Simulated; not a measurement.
Isoelectronic series with 76 electrons, each ion in its NIST ground configuration. Calculated with a radial shooting solver on a logarithmic mesh with Libxc functionals: Dirac Kohn-Sham, PBE, spin-unpolarised, spherical densities, point nucleus; open shells are shared between the two j in proportion to 2j + 1. Total energies (hartree) and mean radii <r> (bohr) (* marks an orbital that is empty in some or all of the ions):

ion        configuration  E (hartree)   5d5/2  6s1/2*   5d3/2
Os     [Xe] 4f14 5d6 6s2  -17281.7723   1.854   2.981   1.770
Ir+    [Xe] 4f14 5d7 6s1  -17857.6645   1.699   2.705   1.633
Pt2+       [Xe] 4f14 5d8  -18445.6856   1.581   2.495   1.526
Au3+       [Xe] 4f14 5d8  -19045.7249   1.454   2.282   1.409
Hg4+       [Xe] 4f14 5d8  -19657.9297   1.355   2.114   1.317
Tl5+       [Xe] 4f14 5d8  -20282.4166   1.275   1.977   1.241
Pb6+       [Xe] 4f14 5d8  -20919.3145   1.208   1.861   1.176
Bi7+       [Xe] 4f14 5d8  -21568.7630   1.150   1.762   1.121
Po8+       [Xe] 4f14 5d8  -22230.9115   1.099   1.675   1.071
At9+       [Xe] 4f14 5d8  -22905.9187   1.053   1.598   1.028
Rn10+      [Xe] 4f14 5d8  -23593.9531   1.013   1.529  0.9881
Fr11+      [Xe] 4f14 5d8  -24295.1928  0.9758   1.467  0.9522
Ra12+      [Xe] 4f14 5d8  -25009.8259  0.9421   1.411  0.9193
Ac13+      [Xe] 4f14 5d8  -25738.0510  0.9111   1.359  0.8891
Th14+      [Xe] 4f14 5d8  -26480.0777  0.8825   1.311  0.8611
Pa15+      [Xe] 4f14 5d8  -27236.1273  0.8560   1.267  0.8352
U16+       [Xe] 4f14 5d8  -28006.4332  0.8313   1.227  0.8109
Np17+      [Xe] 4f14 5d8  -28791.2422  0.8082   1.188  0.7883
Pu18+      [Xe] 4f14 5d8  -29590.8151  0.7865   1.153  0.7670
Am19+      [Xe] 4f14 5d8  -30405.4279  0.7661   1.119  0.7470

5d5/2 drops below 6s1/2 between Os and Ir+.

Timing: 20 timed runs behind this took 0.17 to 2.6 s of wall time each (median 0.17 s), on one thread of Arm Neoverse V2. The hosts were shared, so the times are rough.
